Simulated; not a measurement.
Species: the plutonium ion Pu+. Configuration: [Rn] 5f(up 3, down 3) 7s(up 1, down 0) (spins set by hand, not the high-spin state). Calculated with a radial shooting solver on a logarithmic mesh with Libxc functionals: scalar-relativistic Kohn-Sham, r2SCAN, spin-polarised, spherical densities, finite nucleus; meta-GGA in the generalised Kohn-Sham scheme; Fermi nuclear charge, rms radius 5.8948 fm.

Normalised radial functions P(r) = r R(r), r in bohr:

r,6s down,7s up,5f down
0.003076,0.1233,0.0411,0.0000
0.004235,0.1323,0.0441,0.0000
0.005833,0.1308,0.0436,0.0000
0.008032,0.1113,0.0371,0.0001
0.01106,0.0663,0.0221,0.0002
0.01523,-0.0078,-0.0026,0.0006
0.02098,-0.1016,-0.0339,0.0019
0.02866,-0.1802,-0.0601,0.0053
0.03947,-0.1899,-0.0633,0.0148
0.05435,-0.0736,-0.0244,0.0381
0.07485,0.1420,0.0475,0.0892
0.1031,0.2792,0.0930,0.1832
0.142,0.1162,0.0382,0.3165
0.1955,-0.2649,-0.0890,0.4331
0.2692,-0.3508,-0.1154,0.4159
0.3678,0.1218,0.0447,0.1682
0.5065,0.5610,0.1846,-0.2840
0.6975,0.1833,0.0392,-0.7185
0.9605,-0.6613,-0.2349,-0.8999
1.323,-1.0130,-0.2418,-0.8038
1.822,-0.7046,0.0887,-0.5695
2.509,-0.2706,0.4609,-0.3323
3.455,-0.0537,0.5987,-0.1621
4.72,-0.0051,0.4511,-0.0660
6.5,-0.0001,0.1918,-0.0190
8.951,0.0000,0.0408,-0.0035
12.33,0.0000,0.0038,-0.0003

6s down: eigenvalue -56.249 eV, 5 radial nodes at r = 0.0148, 0.0611, 0.157, 0.345, 0.749 bohr, <r> = 1.43 bohr, 90 % of the charge inside 2.03 bohr. 7s up: eigenvalue -9.342 eV, 6 radial nodes at r = 0.0148, 0.0611, 0.157, 0.343, 0.729, 1.70 bohr, <r> = 3.81 bohr, 90 % of the charge inside 5.46 bohr. 5f down: eigenvalue -7.769 eV, 1 radial node at r = 0.419 bohr, <r> = 1.40 bohr, 90 % of the charge inside 2.30 bohr.

Run time: the calculation behind this needed 0.3 s of wall time on one thread (processor not recorded).
